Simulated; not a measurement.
Nd II, configuration [Xe] 4f4 6s1.

Method: scalar-relativistic Kohn-Sham, exchange-only PBE, spin-polarised, spherical densities, point nucleus; open shells are filled with parallel spins first (spin-orbit coupling, left out, can overturn this in heavy ions); computed with a radial shooting solver on a logarithmic mesh with Libxc functionals.

Energy parts (hartree):
| part | energy |
|---|---|
| total | -9620.6085 |
| kinetic | 10243.1465 |
| electron-nucleus | -23360.5045 |
| Hartree | 3715.5543 |
| exchange | -218.8047 |

Orbitals (lengths in bohr, moments of r in powers of bohr; r(90%) holds 90 % of the orbital's charge):
orbital,occ.,eigenvalue (hartree),r(90%),<r^2>
1s up,1,-1595.272,0.0426,0.0007598
1s down,1,-1595.272,0.0426,0.0007598
2s up,1,-258.1549,0.156,0.01203
2s down,1,-258.1544,0.156,0.01203
2p up,3,-230.7853,0.145,0.009623
2p down,3,-230.7850,0.145,0.009623
3s up,1,-56.13861,0.391,0.08108
3s down,1,-56.09809,0.391,0.08099
3p up,3,-47.50911,0.396,0.08113
3p down,3,-47.46876,0.396,0.08103
3d up,5,-35.53711,0.378,0.06885
3d down,5,-35.50591,0.377,0.06873
4s up,1,-11.33571,0.873,0.4165
4s down,1,-11.22167,0.872,0.4160
4p up,3,-8.51113,0.936,0.4709
4p down,3,-8.39585,0.936,0.4704
4d up,5,-4.49830,1.06,0.5811
4d down,5,-4.38131,1.06,0.5811
5s up,1,-1.69455,2.12,2.425
5s down,1,-1.61311,2.14,2.476
5p up,3,-1.01406,2.53,3.378
5p down,3,-0.94793,2.56,3.461
6s up,1,-0.30234,5.87,18.40
4f up,4,-0.27583,1.95,1.693
4f down,0,-0.17182,2.14,2.004

The highest occupied level is 4f up at -7.506 eV. Spin moment in Bohr magnetons: 5.

The run behind this took 0.31 s (wall time) on one thread (processor not recorded).
